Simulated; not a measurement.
Results of a calculation; reference values are marked as such.
Exchange energies: the exact (Fock) value of the Kohn-Sham orbitals and density-functional approximations, as 100 (|E| - |E exact|)/|E exact|, negative where the magnitude is too small. Species: Rg [Rn] 5f14 6d10 7s1; Rn [Rn]. Code: a radial shooting solver on a logarithmic mesh with Libxc functionals. Model: non-relativistic Kohn-Sham, PBE, spin-polarised, spherical densities, point nucleus. Every spin shell is full or empty, so the densities are truly spherical. Functionals are evaluated on that one density, not self-consistently.

functional,Rg,Rn
exact (hartree),-586.915,-387.363
LDA,-3.29,-3.72
B88,+0.02,+0.02
revPBE,-0.29,-0.30
SOGGA,-1.60,-1.79
G96,+0.45,+0.43
EV93,-0.61,-0.58
revTPSS,-0.90,-0.93
SCAN,-0.06,+0.02
r2SCAN,-0.27,-0.22
MS2,-0.71,-0.70
TASK,-1.62,-1.79
MVS,+0.01,+0.04

Of two timed runs behind this, the shorter needed 0.27 s of wall time and the longer 0.35 s, on one thread (processor not recorded).
